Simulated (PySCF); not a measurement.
Ga2(mu-H)2(H)4 (Ga₂H₆), SMILES [GaH3].[GaH3] (of the two monomers; the molecule is their bridged dimer), neutral, multiplicity 1. Atoms are numbered in the order given.

```xyz
8

Ga     0.0000     0.0000     1.2881
Ga     0.0000     0.0000    -1.2881
H      1.1761     0.0000     0.0000
H      0.0000     1.4049     1.9381
H      0.0000    -1.4049     1.9381
H     -1.1761     0.0000     0.0000
H      0.0000     1.4049    -1.9381
H      0.0000    -1.4049    -1.9381
```
Charge 0, spin multiplicity 1.

Geometry optimised at r2SCAN-D4/def2-TZVP. The isomer is the one that the SMILES or the coordinates give; other isomers of the formula were not compared.

The numbers are results of C-PCM-B3LYP/def2-SVP (PySCF 2.14.0), not measurements.

The values are the electrostatic part of the solvation free energy, E(continuum) − E(gas) at the gas-phase geometry, in a cavity of scaled van der Waals radii (PySCF's table); cavitation and dispersion terms are not included. A continuum can't describe solvent molecules that bind to the metal. In vacuum the orbital gap is 7.11 eV. The dipole moment in vacuum is 0.00 D.

```tsv
solvent	ε	ΔG(elec) (kcal/mol)	dipole (D)	gap (eV)
water	78.36	-1.5	0.00	7.29
acetonitrile	35.69	-1.4	0.00	7.29
methanol	32.61	-1.4	0.00	7.29
```
